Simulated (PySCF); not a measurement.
Core-level binding energies of Cu(SMe2)(SH)

Species: Cu(SMe2)(SH), C₂H₇CuS₂ (singlet state).
Cartesian coordinates in Å at the PBE0-D3(BJ)/def2-SVP level; atoms count from 1:
```xyz
12
C2H7CuS2 angstrom
Cu    -0.6699   -0.3466   -1.6036
S     -0.6054   -0.3307    0.6090
C     -0.2842    1.3998    1.0250
C      0.9926   -1.0754    1.0130
H      0.5722    1.7892    0.4583
H     -0.1068    1.4952    2.1057
H     -1.1858    1.9647    0.7530
H      1.8032   -0.6022    0.4429
H      1.1777   -0.9903    2.0932
H      0.9265   -2.1364    0.7385
S     -0.6471   -0.3249   -3.7454
H     -1.8576   -0.9251   -3.8386
```

Computed with PySCF 2.14.0, delta-SCF UKS SCAN, pcX-2 on the ionised atom (unc-x2c-TZVPall on a metal), pcseg-1 elsewhere, spin-free X2C. Each binding energy is the total energy of the core-ionised species, with the hole localised on one atom, minus that of the ground state; both are solved self-consistently, so orbital relaxation is included.

**Question.** List the computed XPS lines with their assignment.

**Answer.** 
```
atom(s)   bonded to     level  binding energy (eV)  2p1/2 (eV)  above the level's lowest (eV)  count
  C3/C4   S and 3 H      C 1s               291.91           –                           0.00      2
    Cu1         2 S  Cu 2p3/2               937.80      958.45                           0.00      1
    S11    H and Cu      S 1s              2475.08           –                           0.00      1
     S2  2 C and Cu      S 1s              2478.50           –                          +3.42      1
```

The listed S 1s values span 3.42 eV, from S11 (bonded to H and Cu) to S2 (bonded to 2 C and Cu).

**Question.** Give the binding energy of Cu 2p3/2 of Cu1 in hartree and in kJ/mol.

**Answer.** 937.80 eV = 34.4635 Eh = 90484 kJ/mol.

**Question.** Which photon wavelength matches the Cu 2p3/2 of Cu1 threshold?

**Answer.** λ = hc/E = 12398.42 eV Å / 937.80 eV = 13.221 Å.

Atoms equivalent by their bonding share one computed value, that of the first of them. Not every level is listed. The 2p values aren't plain energy differences: one relaxed spin-free 2p hole is combined with a matrix within the shell (ground-state 2p orbital-energy differences and spin–orbit coupling). 2p3/2, the mean of its two sublevels, lies a third of the splitting below the shell's mean and 2p1/2 two thirds above it; the statistical areas are 2:1. 2p1/2 minus 2p3/2 (ligand field included): Cu 20.65 eV. Satellites of the metal's 2p lines aren't described. Isolated species at its PBE0-D3(BJ)/def2-SVP geometry, gas phase. Metal 2p energies of this one-determinant scheme are less reliable than its 1s energies.

On one thread, Arm Neoverse V2 (aarch64), shared host with 96 logical CPUs at a one-minute load of 45, this took 49 s of wall time and 0.61 GiB of memory at its peak.
